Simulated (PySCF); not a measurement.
C3H12GaN, charge +1, doublet, at a GFN2-xTB geometry (such geometries of metal compounds can be far from the true shape) (a state made from the parent by changing its charge; the spin is typed, not shown lowest). Base run: PySCF with M062X/STO-3G.

Geometry (Å):
```xyz
17

Ga    -0.1276     0.0679     0.1056
C      0.0985     2.1174    -0.1577
H      1.1066     2.4020     0.1455
H     -0.6350     2.6285     0.4660
H     -0.0742     2.3584    -1.2072
C      0.4706    -0.7289     1.9369
H      1.4511    -0.3241     2.1885
H      0.5052    -1.8151     1.8500
H     -0.2601    -0.4363     2.6907
C     -1.8066    -0.8259    -0.7472
H     -2.6837    -0.5142    -0.1804
H     -1.6908    -1.9086    -0.6930
H     -1.8909    -0.4920    -1.7815
N      1.4717    -0.6982    -1.2247
H      1.5110    -1.7195    -1.2364
H      2.3981    -0.3733    -0.9403
H      1.3424    -0.3996    -2.1936
```
Charge +1, spin multiplicity 2.
Orbitals are unrestricted.
All else is at PySCF's defaults.
Base energy -2076.22493 Eh.

The base run was repeated with changes; each row names its change, and settings that it needs were set with it.

```csv
change,ΔE vs base (kcal/mol),outcome
base,0.000,converged
charge = 1; multiplicity = 6; reference = restricted open-shell,-,not converged
charge = 2; multiplicity = 1,380.8,converged
charge = 3; multiplicity = 2,-,not converged
reference = restricted open-shell,-,not converged
charge = 2; multiplicity = 3,352.9,converged
charge = 0; multiplicity = 1,-37.53,converged
charge = 2; multiplicity = 3; reference = restricted open-shell,-,not converged
charge = 3; multiplicity = 2; reference = restricted open-shell,847.4,converged
charge = 1; multiplicity = 4; reference = restricted open-shell,-,not converged
charge = 1; multiplicity = 6,-,not converged
charge = 1; multiplicity = 4,-,not converged
```

Open shells are given as the SCF converged; they aren't shown to be the lowest states, and a large step between rows can be another state.

All states are at the same geometry, so the differences are vertical. Another spin state of an ion may lie lower. Anions depend strongly on diffuse functions, and one that lies above the neutral species isn't bound at this level. A row whose <S^2> is well above S(S+1) is a mixture of spin states.
